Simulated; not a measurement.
Reactions of `C[SiH2]N(C)C`.

Gas-phase electronic energies from the program, PBE0-D4/def2-TZVP geometries. CCSD(T)/CBS adds triple-zeta CCSD(T) − MP2 to the extrapolated MP2 energy (def2 sets, frozen cores). This one scheme is used for every species. DFT in def2-TZVPP. Elements past krypton have def2 core potentials. For Ge, Sn outer-core shells are correlated without core-valence functions, which leaves a few kJ/mol of doubt a bond. Scalar relativity is left out up to krypton. Each species was taken in one conformer, which may not be the lowest.

```json
{"reaction": "`C[SiH2]N(C)C` + `C[CH2][GeH3]` → `C[SiH2][GeH3]` + `CCN(C)C`", "B2PLYP (kJ/mol)": "65", "CCSD(T)/CBS(def2) (kJ/mol)": "64"}
{"reaction": "`C[SiH2]N(C)C` + `C[SiH](N)O` → `C[SiH2][SiH](N)O` + `CN(C)C`", "B2PLYP (kJ/mol)": "121", "CCSD(T)/CBS(def2) (kJ/mol)": "122"}
{"reaction": "`C[SiH2]N(C)C` + `C[C@@]12CCC[C@@H]1C2` → `CN(C)[SiH](C)C` + `C1C[C@@H]2C[C@@H]2C1`", "B2PLYP (kJ/mol)": "-33", "CCSD(T)/CBS(def2) (kJ/mol)": "-33"}
{"reaction": "`C[SiH2]N(C)C` + `CBN` → `CBN[SiH2]C` + `CNC`", "B2PLYP (kJ/mol)": "5", "CCSD(T)/CBS(def2) (kJ/mol)": "4"}
{"reaction": "`C[SiH2]N(C)C` + `O[SiH](O)[CH2][GeH3]` → `C[SiH2][CH2][GeH3]` + `CN(C)[SiH](O)O`", "B2PLYP (kJ/mol)": "-15", "CCSD(T)/CBS(def2) (kJ/mol)": "-16"}
{"reaction": "`C[SiH2]N(C)C` + `[NH2][SnH3]` → `C[SiH2][NH][SnH3]` + `CNC`", "B2PLYP (kJ/mol)": "-14", "CCSD(T)/CBS(def2) (kJ/mol)": "-17"}
{"reaction": "`C[SiH2]N(C)C` + `O=[CH][AlH][F]` → `C[SiH2][AlH][F]` + `CN(C)C=O`", "B2PLYP (kJ/mol)": "-46", "CCSD(T)/CBS(def2) (kJ/mol)": "-38"}
{"reaction": "`C[SiH2]N(C)C` + `[OH][GeH3]` → `C[SiH2][O][GeH3]` + `CNC`", "B2PLYP (kJ/mol)": "-66", "CCSD(T)/CBS(def2) (kJ/mol)": "-62"}
{"reaction": "`C[SiH2]N(C)C` + `[SiH3]OBCl` → `CN(C)[SiH3]` + `CB(Cl)O[SiH3]`", "B2PLYP (kJ/mol)": "-8", "CCSD(T)/CBS(def2) (kJ/mol)": "-7"}
{"reaction": "`C[SiH2]N(C)C` + `N=[CH][GeH2][SH]` → `CN(C)[SiH2]S` + `[CH3][GeH2][CH]=N`", "B2PLYP (kJ/mol)": "-11", "CCSD(T)/CBS(def2) (kJ/mol)": "-15"}
```

Largest T1 diagnostic: 0.015, for `O=[CH][AlH][F]`.

Wall-clock times of runs on species here (6 to 19 atoms): PBE0-D4/def2-TZVPP single point (29 runs), 0.4 to 13 s each on 2 to 4 threads, plus one NVIDIA H100 GPU for 7 of the runs; PBE0-D4/def2-TZVP vibrational analysis (19 runs), 11 s to 3.6 min each on 2 to 4 threads, plus one NVIDIA H100 GPU for 3 of the runs. They ran on various AMD EPYC, Arm Neoverse and Intel Xeon processors (where recorded). Some hosts and some GPUs were shared, and the program was a development build.
